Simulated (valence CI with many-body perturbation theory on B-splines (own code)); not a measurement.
**Level structure of Cn47+**

Level of theory: configuration interaction combined with many-body perturbation theory (CI+MBPT): five valence electrons over a frozen Dirac-Fock core [Kr] 4d10 4f14, a basis of 9 s, 9 p, 8 d, 6 f, 3 g, 1 h functions for each j, with the one-electron correlation potential Σ1, the two-electron term Σ2, the three-electron term Σ3, Breit, model QED; selected CI, second order for the rest (own B-spline code, finite nucleus).

No measured spectrum was set against this ion. As an estimate, large intervals hold to a few tenths of a per cent, small ones and those within an open d or f shell to about a per cent. The list stops below the first excitations out of the core. The start configuration was taken from a lighter ion of the sequence.

Levels 1 to 6 of 6, with energies above the lowest level, (5s^2 5p1/2^2 5p3/2) J=3/2. "Leading %" is the weight of the configuration and term that name the level; weights of strongly mixed levels are sums over their largest components and can fall short. In the jj column 3d3/2^4 stands for four electrons in 3d with j = 3/2. Lifetimes count E1, E2, E3, M1 and M2 decay at the calculated energies, and are blank where another channel may lead or the interval is too uncertain; long ones can be off by a factor of two.

```
No.  Configuration  Term    J  E (cm⁻¹)  Leading %  Lifetime                  Leading jj
  1         5s²5p³   ²P°  3/2         0         49            5s^2 5p1/2^2 5p3/2 (100 %)
  2       5s²5p²5d    ²D  3/2   1369800         43   17.0 ps  5s^2 5p1/2^2 5d3/2 (100 %)
  3       5s²5p²5d    ²D  5/2   1781300         36   1.19 ps   5s^2 5p1/2^2 5d5/2 (99 %)
  4         5s²5p³   ⁴S°  3/2   2120600         55   6.03 ns  5s^2 5p1/2 5p3/2^2 (100 %)
  5         5s²5p³   ²D°  5/2   2155500        100   10.3 ns  5s^2 5p1/2 5p3/2^2 (100 %)
  6         5s²5p³   ²P°  1/2   2205300        100   7.31 ns  5s^2 5p1/2 5p3/2^2 (100 %)
```

The ionisation energy to 5s²5p² ³P0 of the next ion comes out as 1982.1 eV. All 6 levels together are meant to be complete up to 3021800 cm⁻¹.

Cost: the calculation behind this took 2 min of wall time on one thread of Arm Neoverse V1. The host was shared with other jobs, which can slow a run.
